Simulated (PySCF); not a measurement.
# Nd(IV) with different ligands

Computed with PySCF 2.14.0, PBE0, def2-SVP on the ligands, density fitting, scalar-relativistic core potentials, no spin-orbit coupling, vacuum. The metal has lcecp-2-SVP with ECP48. Each complex is relaxed within the symmetry of a template of the same shape. Distances are means of the shortest metal–ligand contacts, charges and spins Mulliken's; removal energies are rigid, with the ligand's formal charge and no counterpoise, so too large; for an anion taken off a cation in vacuum most of it is the attraction of opposite charges, and multiply charged cations can part far more cheaply with an electron moved from ligand to metal. lcecp potentials hold a fixed number of 4f electrons in the core, out of states, spins and gaps.

```json
{"complex": "[Nd(CH3)2]2+", "point group": "C2", "M–first ligand (Å)": "2.171", "charge on M (e)": "1.63", "removal of one first-named ligand (eV)": "24.33", "strongest infrared band, degenerate modes summed (cm⁻¹)": "2920", "unstable modes (below −25 cm⁻¹)": "0"}
{"complex": "[Nd(BH4)2]2+", "point group": "C2", "M–first ligand (Å)": "2.057", "charge on M (e)": "1.60", "removal of one first-named ligand (eV)": "21.91", "strongest infrared band, degenerate modes summed (cm⁻¹)": "2048", "unstable modes (below −25 cm⁻¹)": "0"}
```

**Question.** Order these by the energy to remove one first-named ligand, lowest first.
A. [NdF2]2+
B. [Nd(NH2)2]2+
C. [NdI2]2+
D. [Nd(OCH3)2]2+
E. [Nd(SH)2]2+

**Answer.** C (20.02), E (22.51), D (25.09), B (26.15), A (26.22).

**Question.** What else do they give?

**Answer.** 
| complex | point group | M–first ligand (Å) | charge on M (e) | removal of one first-named ligand (eV) | strongest infrared band, degenerate modes summed (cm⁻¹) | unstable modes (below −25 cm⁻¹) |
| --- | --- | --- | --- | --- | --- | --- |
| [Nd(OCH3)2]2+ | C2 | 1.912 | 1.85 | 25.09 | – | 2 (soft) |
| [Nd(SH)2]2+ | C2v | 2.415 | 1.48 | 22.51 | 2578 | 0 |
| [Nd(NH2)2]2+ | C2v | 2.019 | 1.68 | 26.15 | – | 0 |
| [NdI2]2+ | C2v | 2.671 | 1.37 | 20.02 | 258 | 0 |
| [NdF2]2+ | C2v | 1.891 | 2.28 | 26.22 | 776 | 0 |

Members with unstable modes aren't minima as they stand: saddle points kept by symmetry or, where the modes are soft, flat surfaces and noise. Moved off a saddle point of the template and relaxed again: [Nd(OCH3)2]2+, [Nd(CH3)2]2+, [Nd(NH2)2]2+. One start shape was tried for each, so a minimum needn't be the lowest isomer. Oxidation states forced by the potential, rare, strongly oxidising or of another configuration in reality: [Nd(OCH3)2]2+, [Nd(SH)2]2+, [Nd(CH3)2]2+, [Nd(BH4)2]2+, [Nd(NH2)2]2+, [NdI2]2+, [NdF2]2+.

Time and hardware: 28 timed runs behind this (inputs of 3 to 11 atoms) needed 0.3 s to 4.5 min of wall time each (median 18 s), on 2 threads of various Arm Neoverse and Intel Xeon processors. The hosts were shared with other jobs.
